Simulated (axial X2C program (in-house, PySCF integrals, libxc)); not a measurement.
# Nuclear properties of ScAt

Calculated with an in-house all-electron X2C program for linear molecules (integrals from PySCF): two-component X2C with atomic mean-field Coulomb and Gaunt terms, Gaussian nuclei, basis At dyall-cv3z, Sc dyall-cv3z with contracted cores.

R = 2.802 Å (near the PBE0 minimum at charge 0 of the determinant lowest at the starting distance; the state shown can have its own minimum elsewhere).

Input and command:
```json
{"zs": [85, 21], "q": 0, "bas": ["dyall-cv3z", "dyall-cv3z"], "r0": 2.95, "levels": ["PBE0", "HF", "r2SCAN", "TPSSh", "B3LYP"], "nst": 3}
```
```bash
python soeom.py task.json out
```

Keys: zs atomic numbers; q charge; bas basis sets; r0 starting distance in Å; levels methods; nst determinants followed.

Determinant lowest in the PBE0 search, Ω = 1 (⟨Sz⟩ = -1.00, ⟨Lz⟩ = 2.00 at PBE0), spin on the atoms At 0.01, Sc -1.01:

```tsv
level	Eeff magnitude (GV/cm)	Ws magnitude At (kHz)	A∥/gI At (MHz)	qzz At (a.u.)	A∥/gI Sc (MHz)	qzz Sc (a.u.)	μ (D)
PBE0	6.17	7.28	-189	3.45	-338	0.01	3.92
HF	7.11	8.45	-177	1.94	-278	-0.22	3.46
r2SCAN	5.15	5.94	-151	3.31	-366	-0.03	4.35
TPSSh	4.96	5.71	-168	3.60	-284	0.02	4.02
B3LYP	6.33	7.53	-180	3.48	-366	0.06	3.96
```

Determinant 0.01 eV from it at PBE0 and this distance, Ω = 3 (⟨Sz⟩ = 1.00, ⟨Lz⟩ = 2.00 at PBE0), spin on the atoms At -0.01, Sc 1.01:

```json
{"level": "PBE0", "Eeff magnitude (GV/cm)": "6.03", "Ws magnitude At (kHz)": "2.37", "A∥/gI At (MHz)": "58.4", "qzz At (a.u.)": "3.42", "A∥/gI Sc (MHz)": "271", "qzz Sc (a.u.)": "0.01", "μ (D)": "3.91"}
{"level": "HF", "Eeff magnitude (GV/cm)": "6.96", "Ws magnitude At (kHz)": "2.75", "A∥/gI At (MHz)": "51.2", "qzz At (a.u.)": "1.89", "A∥/gI Sc (MHz)": "245", "qzz Sc (a.u.)": "-0.21", "μ (D)": "3.44"}
{"level": "r2SCAN", "Eeff magnitude (GV/cm)": "5.14", "Ws magnitude At (kHz)": "1.97", "A∥/gI At (MHz)": "51.6", "qzz At (a.u.)": "3.31", "A∥/gI Sc (MHz)": "275", "qzz Sc (a.u.)": "-0.03", "μ (D)": "4.35"}
{"level": "TPSSh", "Eeff magnitude (GV/cm)": "4.89", "Ws magnitude At (kHz)": "1.87", "A∥/gI At (MHz)": "54.6", "qzz At (a.u.)": "3.59", "A∥/gI Sc (MHz)": "250", "qzz Sc (a.u.)": "0.02", "μ (D)": "4.01"}
{"level": "B3LYP", "Eeff magnitude (GV/cm)": "6.23", "Ws magnitude At (kHz)": "2.47", "A∥/gI At (MHz)": "56.1", "qzz At (a.u.)": "3.46", "A∥/gI Sc (MHz)": "281", "qzz Sc (a.u.)": "0.05", "μ (D)": "3.95"}
```

Eeff is the effective electric field on the electron electric dipole moment in this Ω state and Ws the scalar–pseudoscalar constant of the nucleus named (defined with the proton number Z and per Ω); A∥ (defined per Ω) follows by multiplying with gI = μI/(I μN); qzz is the electric field gradient, eQq0 = 234.96 MHz × Q/barn × qzz; μ is positive if the Sc end (last atom) is positive. The operators were transformed with the bare-nucleus X2C matrices; with these basis sets, hyperfine constants and field gradients can be off by tens of per cent, and where levels differ in sign neither size nor sign is settled.

(1) With gI(45Sc) = 1.3590 (g factors from the IAEA table of nuclear moments by Stone), turn the PBE0 values of the first state into constants in MHz.

Each state is one determinant with collinear spin, which with several unpaired electrons need not be a pure state. Unrestricted Hartree–Fock can overshoot spin polarisation at the nuclei. With several open shells hyperfine constants can be off by a factor of several. Open-shell Ω = 0 determinants with evenly filled partner blocks cannot be reached by this program, so the Ω shown need not be the lowest component. States lie within half an eV, so the first need not be the ground state. Further determinants of the search, some of them spin-mixed, are not shown. Where a field gradient or hyperfine factor spreads by more than a factor of two over the levels, a constant derived from it is not to be relied on. PBE0 term energies can be off by some tenths of an eV.

Answers

(1) A∥(45Sc) = -338 × 1.3590 = -459 MHz.

Time and hardware: of two timed runs behind this (inputs of 2 atoms), the shorter needed 10 s of wall time and the longer 11 s, on one thread of AMD EPYC 7B13 (Zen 3). The hosts were shared, so the times are rough.
